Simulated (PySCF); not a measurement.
Geometries of 2 isomers of C3H6Si, from PBE0-D3(BJ)/def2-SVP geometry optimisation, gas phase (PySCF 2.14.0). One conformer each, no zero-point energy, no frequencies.

Task: Which isomer lies lower at this level?
A.
```xyz
10
angstrom
C      2.436   -0.120    0.107
C      0.998   -0.042    0.288
C     -0.209    0.023    0.441
Si    -2.018    0.127    0.664
H      2.935    0.767    0.527
H      2.696   -0.180   -0.962
H      2.849   -1.010    0.606
H     -2.707   -0.794   -0.289
H     -2.487    1.522    0.412
H     -2.386   -0.261    2.059
```
B.
```xyz
10
angstrom
C      2.171   -0.271   -0.082
C      1.085    0.259    0.017
C     -0.237    0.844    0.123
Si    -1.606   -0.439   -0.185
H      3.138   -0.730   -0.166
H     -0.389    1.283    1.124
H     -0.359    1.665   -0.605
H     -2.936    0.231   -0.060
H     -1.466   -1.008   -1.557
H     -1.508   -1.534    0.824
```

Result: A. That is `CC#C[SiH3]`, 10.5 kcal/mol below the other.

```json
{"SMILES": "CC#C[SiH3]", "atoms numbered as above": "[CH3:1][C:2]#[C:3][SiH3:4]", "E (Eh)": "-406.91707", "relative (kcal/mol)": "0.0", "relative (kJ/mol)": "0.0", "dipole (D)": "1.61"}
{"SMILES": "C#CC[SiH3]", "atoms numbered as above": "[CH:1]#[C:2][CH2:3][SiH3:4]", "E (Eh)": "-406.90031", "relative (kcal/mol)": "10.5", "relative (kJ/mol)": "44.0", "dipole (D)": "0.63"}
```

Timing: two timed runs behind this (PBE0-D3(BJ)/def2-SVP geometry optimisation; inputs of 10 atoms) took 10 s of wall time each, on one thread (processor not recorded).
